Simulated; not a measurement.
One geometry of C₁₅H₁₈Cl₃CrO₆⁺, that is Cr(3-Clacac)3 with one electron fewer, several levels of theory.

```yaml
crystal:
  periodic: [false, false, false]
  atoms:
    - {symbol: Cr, position_ang: [0.019404, 0.271023, 0.295967]}
    - {symbol: O, position_ang: [0.277377, 0.174485, 2.200529]}
    - {symbol: C, position_ang: [1.238622, -0.398374, 2.820431]}
    - {symbol: C, position_ang: [1.056061, -0.646317, 4.285471]}
    - {symbol: C, position_ang: [2.463269, -0.739505, 2.159123]}
    - {symbol: Cl, position_ang: [3.707581, -1.508193, 3.093002]}
    - {symbol: C, position_ang: [2.790558, -0.281996, 0.851589]}
    - {symbol: C, position_ang: [4.181629, -0.400754, 0.308944]}
    - {symbol: O, position_ang: [1.918027, 0.286981, 0.094809]}
    - {symbol: H, position_ang: [1.850732, -0.142333, 4.872497]}
    - {symbol: H, position_ang: [1.153426, -1.730721, 4.499508]}
    - {symbol: H, position_ang: [0.061746, -0.287449, 4.602119]}
    - {symbol: H, position_ang: [4.221126, 0.025557, -0.708207]}
    - {symbol: H, position_ang: [4.905578, 0.121846, 0.967298]}
    - {symbol: H, position_ang: [4.495525, -1.464578, 0.287709]}
    - {symbol: O, position_ang: [-1.882711, 0.215969, 0.453434]}
    - {symbol: C, position_ang: [-2.729203, 1.078929, 0.010264]}
    - {symbol: C, position_ang: [-4.165455, 0.656057, -0.034956]}
    - {symbol: C, position_ang: [-2.329224, 2.388245, -0.379816]}
    - {symbol: Cl, position_ang: [-3.544424, 3.470255, -0.982583]}
    - {symbol: C, position_ang: [-1.032828, 2.925609, -0.089580]}
    - {symbol: C, position_ang: [-0.748832, 4.387047, -0.246731]}
    - {symbol: O, position_ang: [-0.086801, 2.191603, 0.360651]}
    - {symbol: H, position_ang: [-4.554194, 0.730863, -1.071438]}
    - {symbol: H, position_ang: [-4.793807, 1.332291, 0.580284]}
    - {symbol: H, position_ang: [-4.258698, -0.381612, 0.329168]}
    - {symbol: H, position_ang: [0.289357, 4.599153, 0.061555]}
    - {symbol: H, position_ang: [-0.898346, 4.688011, -1.304384]}
    - {symbol: H, position_ang: [-1.458865, 4.993886, 0.351342]}
    - {symbol: O, position_ang: [0.061437, -1.644280, 0.225797]}
    - {symbol: C, position_ang: [-0.029824, -2.438093, -0.779536]}
    - {symbol: C, position_ang: [0.006620, -3.906147, -0.481328]}
    - {symbol: C, position_ang: [-0.156693, -1.962034, -2.118355]}
    - {symbol: Cl, position_ang: [-0.246729, -3.140532, -3.392811]}
    - {symbol: C, position_ang: [-0.216053, -0.583688, -2.481211]}
    - {symbol: C, position_ang: [-0.336250, -0.166298, -3.915357]}
    - {symbol: O, position_ang: [-0.173276, 0.358342, -1.609474]}
    - {symbol: H, position_ang: [0.850083, -4.390643, -1.015015]}
    - {symbol: H, position_ang: [-0.915732, -4.400286, -0.850271]}
    - {symbol: H, position_ang: [0.107452, -4.061081, 0.606972]}
    - {symbol: H, position_ang: [-0.368935, 0.935247, -3.979452]}
    - {symbol: H, position_ang: [0.519605, -0.554365, -4.505293]}
    - {symbol: H, position_ang: [-1.248322, -0.602128, -4.372612]}
basis:
  gaussian: {orbitals: def2-TZVP, fitting: {mean_field: def2-universal-jkfit}, initial_orbitals: start.molden}
total_charge: 1
magnetization: {spin_polarized: true, initial_magnetization: 2}
hamiltonian: {xc: pbe0, dispersion: d4}
scf: {omitted_lower_state_checks: [starts]}
output: {orbitals: {seedname: orbitals}}
```

The file start.molden holds the orbitals of an earlier run on this structure, at another level or in another basis.

```sh
$ dft run in.yaml --threads 2 --pin off --events-out ev --progress --plain --max-ram 32768MiB --backend cuda --devices 0, --max-vram 18GiB
```

It prints (some lines left out):

```
Functional definition: PBE0
2559 factors; integrals over basis functions are off by at most 8.7e-1 eV
mean field evaluation 1: about -94062.7800 eV, gradient 2.4e2 eV
mean field evaluation 2: about -94079.4380 eV, gradient 1.5e1 eV
mean field evaluation 4: about -94080.4577 eV, gradient 3.0e-1 eV
mean field evaluation 8: about -94080.4569 eV, gradient 7.4e-5 eV
mean field evaluation 16: about -94080.4569 eV, gradient 1.2e-5 eV
mean field -94080.45690639 eV, -3457.3930212858 hartree, gradient 1.2e-5 eV, S^2 2.625048; 0 other end points of the search recorded, 0 dependent functions left out
reference -94080.45697113 eV, -3457.3930236649 hartree; 116, 114 occupied and 799, 801 virtual orbitals, 2559 factors
Total energy: -94082.03167113 eV, -3457.4508928225 hartree
Checks for a lower state left out: starts
```

It took 15 s on 2 threads of AMD EPYC 7R13 on a shared host and a share (18 GiB) of an NVIDIA H100 80GB HBM3, peak host memory 1.6 GiB.

First input, but with `hamiltonian: {xc: pbe, dispersion: d4}` (abridged; 15 s):

```
Functional definition: PBE
mean field -94077.30070974 eV, -3457.2770331984 hartree, gradient 1.9e-5 eV, S^2 2.235189
Total energy: -94079.09933729 eV, -3457.3431315414 hartree
Checks for a lower state left out: starts
```

Geometry: PBE-D4/def2-SVP.

Single mean-field runs in def2-TZVP are fitted with def2-universal-jkfit. At PBE0-D4/def2-TZVP, PBE-D4/def2-TZVP the relaxed charge 1 triplet is spin-contaminated (final ⟨S²⟩ up to 2.63, 2.00 for a pure state).
